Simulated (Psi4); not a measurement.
CH2N (SMILES C#[NH+]), charge +1, singlet, at a GFN2-xTB geometry.

Input for Psi4:
```
memory 2 GB

molecule mol {
1 1
  C    -0.000000   -0.000000   -0.600338
  N     0.000000    0.000000    0.532667
  H    -0.000000   -0.000000   -1.674882
  H     0.000000    0.000000    1.548240
}

set basis def2-sv(p)
set reference rhf
set cc_type df
set mp2_type df
set scf_type df

energy('ccsd')
print_variables()
```

Task: What does this run give for the MP2 correlation energy, total energy, number of basis functions, nuclear repulsion energy, coupled-cluster correlation energy (without the perturbative part)?

Result: 
```
Property                                                                 Result
------------------------------------------------------------------  -----------
MP2 correlation energy                                               -0.2769 Eh
total energy                                                        -93.3671 Eh
number of basis functions                                                    32
nuclear repulsion energy                                             29.5385 Eh
coupled-cluster correlation energy (without the perturbative part)   -0.2888 Eh
```
